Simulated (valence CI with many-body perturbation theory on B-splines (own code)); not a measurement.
Results of a calculation; reference values are marked as such.
# Basis-set convergence for Es⁶⁶⁺

Method: valence CI with perturbative core correlation (CI+MBPT): five valence electrons over a frozen Dirac-Fock core [Ar] 3d10, radial functions for each j: 9 s, 9 p, 8 d, 6 f, 3 g, 1 h, with the one-electron correlation potential Σ1 (screened to all orders), the two-electron term Σ2, the three-electron term Σ3, Breit, model QED; selected single and double excitations, second order for the rest, scaled by the run's own slope (own B-spline code, finite nucleus).

No measured spectrum was set against this ion. As an estimate, large intervals hold to a few tenths of a per cent, small ones and those within an open d or f shell to about a per cent. Among the levels kept, up to 630 cm⁻¹ of a level comes from second order outside the variational space, and about a tenth of that is noise between levels of different J, which matters for small intervals.

The reference run has the lowest level (4s^2 4p1/2^2 4p3/2) J=3/2 and an ionisation energy of 4707.43 eV. Its largest variational space holds 20000 state functions.

Levels are named by their leading jj configuration (3d3/2^4 stands for four electrons in 3d with j = 3/2), which in mixed levels can hold well under half, so a name can repeat and another be missing. Letters in brackets count levels of one name in rising energy.

Changed runs:
A. basis 6 s, 6 p, 5 d, 3 f, 1 g
B. basis 5 s, 5 p, 4 d, 2 f

Excitation energies of the reference run in cm⁻¹, and shifts in cm⁻¹:

```tsv
Level	Reference	A	B
(4s^2 4p1/2^2 4d3/2) J=3/2	1991710	+140	+980
(4s^2 4p1/2^2 4d5/2) J=5/2	2825970	+199	+1191
(4s^2 4p1/2 4p3/2^2) J=3/2	3669570	-225	-752
(4s^2 4p1/2 4p3/2^2) J=5/2	3732210	-72	-166
(4s^2 4p1/2 4p3/2^2) J=1/2	3817560	-8.0	+88
(4s^2 4p1/2^2 4f5/2) J=5/2	4989620	+926	+3850
(4s 4p1/2^2 4p3/2^2) J=5/2	5053490	-223	-712
(4s 4p1/2^2 4p3/2^2) J=1/2	5241610	-63	-70
(4s^2 4p1/2^2 4f7/2) J=7/2	5247810	+1064	+4128
(4s 4p1/2^2 4p3/2^2) J=3/2	5256460	-98	-142
(4s^2 4p1/2 4p3/2 4d3/2) J=5/2 [a]	5646220	-104	+27
(4s^2 4p1/2 4p3/2 4d3/2) J=3/2 [a]	5657940	-140	-91
Ionisation energy (eV)	4707.43	-0.06	-0.20
```

Run times: 3 timed runs behind this needed 35 to 71 s of wall time each, on one thread of Arm Neoverse V1. The hosts were shared, so the times are rough.
